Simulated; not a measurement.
Ideal-gas functions of `C=CB[SeH]` at 800 K and 1 bar, from a frequency run at PBE0-D4/def2-TZVP.

Molar mass 118.83 g/mol, point group Cs (symmetry number 1), electronic degeneracy 1, moments of inertia 14.398, 299.779, 314.177 u Å². Harmonic wavenumbers (cm⁻¹, unscaled): 98, 195, 326, 385, 592, 612, 801, 818, 930, 1021, 1047, 1098, 1133, 1319, 1447, 1664, 2426, 2634, 3134, 3144, 3225.

Use S(trans) = R[1.5 ln M + 2.5 ln T − 1.1517]; rotational temperatures θ = 24.2544 K / I; S(rot) = R[ln(√π/σ · √(T³/θAθBθC)) + 1.5]; for each mode x = 1.438777 ν̃/T, S = R[x/(eˣ − 1) − ln(1 − e⁻ˣ)] and H = RT x/(eˣ − 1); 1 cm⁻¹ = 0.0119627 kJ/mol; R = 8.31446 J/(mol·K).

Q: By hand: the entropy, in J/(mol·K).

A: Translation 189.0. Rotation: θ = 1.6846, 0.0809, 0.0772 K, giving 119.5. Vibration, mode by mode: 22.76, 17.07, 12.87, 11.53, 8.18, 7.92, 5.96, 5.82, 4.94, 4.34, 4.18, 3.89, 3.70, 2.84, 2.37, 1.74, 0.57, 0.42, 0.20, 0.19, 0.17, in all 121.7. Electronic 0.0. Sum 430.2 J/(mol·K).

Q: By hand: H − E and G − E in kJ/mol, counted from the electronic energy.

A: Zero-point energy ½ × 28049 × 0.0119627 = 167.8; thermal vibration 50.8; translation, rotation and pV give 4 RT = 26.6. H − E = 245.2 kJ/mol, and G − E = 245.2 − 800 × 430.2/1000 = -99.0 kJ/mol.

Vibration gives 28 % of the entropy, 22.8 J/(mol·K) of it from the mode under 150 cm⁻¹: soft modes count most, and the harmonic formula is weakest for them. The sum counts one conformer and one mirror image; others add a mixing term.

Wall times of runs on this molecule (9 atoms): PBE0-D4/def2-TZVP relaxation, 21 s; PBE0-D4/def2-TZVP vibrational analysis, 2 min. They ran on 2 threads of Intel Xeon Platinum 8488C. The hosts were shared with other jobs. The program was a development build.
